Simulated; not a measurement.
The radium ion Ra+, configuration [Rn] 7s1 (the NIST ground configuration).

Method: Dirac Kohn-Sham, PBE, spin-unpolarised, spherical densities, finite nucleus; Fermi nuclear charge, rms radius 5.7211 fm; computed with a radial shooting solver on a logarithmic mesh with Libxc functionals.

Energy parts (Ry):
| part | energy |
|---|---|
| total | -50077.0443 |
| kinetic | 59919.1408 |
| electron-nucleus | -127977.7558 |
| Hartree | 18864.3422 |
| exchange-correlation | -882.7715 |

Orbitals (lengths in bohr, moments of r in powers of bohr; r(max) is where P^2 peaks):
| orbital | occ. | eigenvalue (Ry) | r(max) | <r> | <1/r> |
|---|---|---|---|---|---|
| 1s1/2 | 2 | -7636.932 | 0.008784 | 0.01457 | 113.4 |
| 2s1/2 | 2 | -1402.510 | 0.05190 | 0.06046 | 28.42 |
| 2p1/2 | 2 | -1351.439 | 0.03743 | 0.04921 | 28.39 |
| 2p3/2 | 4 | -1125.434 | 0.04586 | 0.05890 | 21.65 |
| 3s1/2 | 2 | -348.1466 | 0.1462 | 0.1572 | 10.38 |
| 3p1/2 | 2 | -324.7330 | 0.1357 | 0.1480 | 10.30 |
| 3p3/2 | 4 | -273.2898 | 0.1525 | 0.1655 | 8.523 |
| 3d3/2 | 4 | -235.2259 | 0.1177 | 0.1431 | 8.426 |
| 3d5/2 | 6 | -224.5564 | 0.1223 | 0.1484 | 8.052 |
| 4s1/2 | 2 | -85.70206 | 0.3265 | 0.3438 | 4.438 |
| 4p1/2 | 2 | -75.25902 | 0.3229 | 0.3430 | 4.331 |
| 4p3/2 | 4 | -62.16368 | 0.3561 | 0.3786 | 3.719 |
| 4d3/2 | 4 | -45.25557 | 0.3450 | 0.3779 | 3.533 |
| 4d5/2 | 6 | -42.82255 | 0.3548 | 0.3888 | 3.402 |
| 4f5/2 | 6 | -20.69283 | 0.3059 | 0.3850 | 3.112 |
| 4f7/2 | 8 | -20.08792 | 0.3103 | 0.3907 | 3.062 |
| 5s1/2 | 2 | -18.13507 | 0.6901 | 0.7326 | 1.926 |
| 5p1/2 | 2 | -14.24668 | 0.7143 | 0.7682 | 1.813 |
| 5p3/2 | 4 | -11.37549 | 0.7868 | 0.8494 | 1.589 |
| 5d3/2 | 4 | -5.71870 | 0.8678 | 0.9791 | 1.352 |
| 5d5/2 | 6 | -5.31093 | 0.8930 | 1.010 | 1.304 |
| 6s1/2 | 2 | -2.96628 | 1.522 | 1.677 | 0.7845 |
| 6p1/2 | 2 | -1.93717 | 1.689 | 1.910 | 0.6815 |
| 6p3/2 | 4 | -1.52039 | 1.894 | 2.159 | 0.5931 |
| 7s1/2 | 1 | -0.56533 | 3.836 | 4.309 | 0.2914 |

The highest occupied level is 7s1/2 at -7.692 eV. Summed over all electrons, <r^2> = 79.31 bohr^2, which gives a Langevin (diamagnetic) susceptibility term of -62.8 x 10^-6 cm^3/mol.

Cost: the calculation behind this took 0.23 s of wall time on one thread (processor not recorded).
